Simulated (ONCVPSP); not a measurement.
**What one change does to a pseudopotential (Po, ONCV)**

Po (Z = 84), optimised norm-conserving Vanderbilt (ONCV), made with ONCVPSP 4.0.1 (PBEsol, scalar-relativistic). Core [Kr] 4d10 4f14 5s2, reference 5p6 5d10 6s2 6p2 (charge +2). Waves: 6s: rc 1.90 bohr, ncon 3, nbas 6, qcut 2.8 1/bohr, 1 projector; 5p+6p: rc 1.25 bohr, ncon 4, nbas 8, qcut 12.8 1/bohr, 2 projectors; 5d: rc 1.25 bohr, ncon 4, nbas 7, qcut 6.6 1/bohr, 2 projectors, debl 0.5 Ha. Local part: polynomial inside 1.05 bohr (lpopt 5, dvloc0 1 Ha). Core correction: Teter function, fcfact 5, rcfact 1.7.

In the d channel the program set the typed energies aside and used -1.892, 0.250 Ha.

All-electron outer shells of the reference configuration (PBEsol, scalar-relativistic, ld1.x):

```json
{"shell": "4f", "level (eV)": "-191.63", "outermost node (bohr)": "–", "outermost maximum (bohr)": "0.34"}
{"shell": "5s", "level (eV)": "-190.32", "outermost node (bohr)": "0.43", "outermost maximum (bohr)": "0.76"}
{"shell": "5p", "level (eV)": "-124.53", "outermost node (bohr)": "0.47", "outermost maximum (bohr)": "0.83"}
{"shell": "5d", "level (eV)": "-51.48", "outermost node (bohr)": "0.50", "outermost maximum (bohr)": "0.99"}
{"shell": "6s", "level (eV)": "-34.07", "outermost node (bohr)": "0.95", "outermost maximum (bohr)": "1.77"}
{"shell": "6p", "level (eV)": "-21.22", "outermost node (bohr)": "1.10", "outermost maximum (bohr)": "2.16"}
```

Change: reference 5p6 5d10 6s2 6p4. In the d channel the program set the typed energies aside and used -1.220, 0.250 Ha.

Cutoffs: the cutoffs (Ha) at which the residual kinetic energy of the hardest occupied pseudo-wave falls to 1 and 0.1 mHa per electron; they do not see the model core or the augmentation charge, which bear on the density cutoff. Errors are all-electron minus pseudo energies relative to the spin-unpolarised reference configuration.

Q: What does the change do?

A: The potential gets neither clearly harder nor softer (53 Ha and 89 Ha → 53 Ha and 88 Ha); both files keep a bound ghost (s); the lowest positive-energy flag moves from s at 2.5 eV to s at 18.5 eV.

| quantity | base | changed |
| --- | --- | --- |
| cutoff, loose | 53 Ha | 53 Ha |
| cutoff, tight | 89 Ha | 88 Ha |
| loose cutoff by channel | s 24 Ha, p 53 Ha, d 42 Ha | s 23 Ha, p 53 Ha, d 42 Ha |
| bound ghosts | s | s |
| GHOST(+) flags under 300 eV | s at 2.5 eV | s at 18.5 eV |
| largest error over its own tests, meV | +15 | -79 |
| s: phases at 1.93 bohr within 0.05 rad from the reference energy up to (Ha; the scan ends near 5) | -0.4 | 0.2 |
| p: phases at 1.27 bohr within 0.05 rad from the reference energy up to (Ha; the scan ends near 5) | to the end of the scan | to the end of the scan |
| d: phases at 1.27 bohr within 0.05 rad from the reference energy up to (Ha; the scan ends near 5) | to the end of the scan | to the end of the scan |
| rms error of d²Exc/dni dnj with the model core, mHa | 2.23 | 2.22 |

 A true bound ghost makes a file unfit for plane-wave use even where its test errors are small: the radial tests pick states by their node count and pass the ghost by.

The phases are scanned on a grid, which can step over a narrow ghost, so a range of agreement may be shorter than given.

Of two timed runs behind this, the shorter took 5.4 s of wall time and the longer 6.2 s, on one thread (processor not recorded).
